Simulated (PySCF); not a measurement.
Circular dichroism: SMILES C=C[C@@H]1CO[C@H]1C#N, C6H7NO

Geometry (Å), atoms numbered from 1 in this order:
```xyz
15

C     2.315    0.750    0.037
C     1.342   -0.105   -0.220
C    -0.037    0.020    0.321
C    -0.712   -1.269    0.826
O    -1.739   -1.182   -0.163
C    -1.177    0.002   -0.735
C    -2.053    1.150   -0.688
N    -2.725    2.071   -0.616
H     2.166    1.605    0.676
H     3.300    0.630   -0.379
H     1.510   -0.956   -0.868
H    -0.113    0.858    1.015
H    -0.116   -2.178    0.705
H    -1.118   -1.224    1.839
H    -0.845   -0.161   -1.770
```

Computed with TDDFT B3LYP/def2-SVPD circular dichroism and optical rotation, one conformer, gas phase in PySCF 2.14.0. Geometry: GFN2-xTB.

The molecule is flexible and this is one conformer; a measurement averages over conformers.

(1) Assign R or S to each stereocentre.

(2) Which excitations and rotatory strengths does the calculation give?

Answers

(1) C3 R, C6 R.

(2) Rotatory strengths R in 10⁻⁴⁰ esu² cm², velocity form and length form (origin at the centre of mass); f in length form.
| state | E (eV) | λ (nm) | f | R (velocity) | R (length) | main |
| --- | --- | --- | --- | --- | --- | --- |
| 1 | 6.15 | 202 | 0.011 | +12.3 | +13.2 | HOMO−1→LUMO 0.48, HOMO→LUMO 0.26 |
| 2 | 6.44 | 193 | 0.016 | +18.2 | +19.0 | HOMO→LUMO+1 0.45, HOMO−1→LUMO 0.29 |
| 3 | 6.49 | 191 | 0.010 | +6.5 | +6.4 | HOMO−1→LUMO+1 0.67, HOMO→LUMO 0.16 |
| 4 | 7.10 | 175 | 0.247 | +4.2 | +6.1 | HOMO→LUMO+2 0.32, HOMO→LUMO 0.20 |
| 5 | 7.19 | 173 | 0.060 | -1.1 | -2.9 | HOMO→LUMO+2 0.45, HOMO−1→LUMO+2 0.18 |
| 6 | 7.24 | 171 | 0.006 | +20.0 | +18.8 | HOMO−1→LUMO+2 0.32, HOMO−2→LUMO 0.23 |
| 7 | 7.31 | 170 | 0.100 | -26.9 | -30.6 | HOMO−1→LUMO+2 0.43, HOMO→LUMO+2 0.18 |
| 8 | 7.41 | 167 | 0.006 | -14.3 | -14.0 | HOMO−2→LUMO 0.56, HOMO−3→LUMO 0.27 |

Among the states computed, the strongest CD band (largest |R|) is state 7. The largest dissymmetry factor in size, g = 4R/(D+G), with D and G the electric and magnetic dipole strengths, is +0.032 for state 6 (velocity form, f = 0.007), among bands with |R| over 0.5. The mirror image has the same energies and oscillator strengths and all R with the opposite sign.

A run of the PySCF calculation behind this (15 atoms in its input) needed 52 s of wall time on one thread of Arm Neoverse V2, with a peak memory of 0.86 GiB. The host was shared with other jobs.
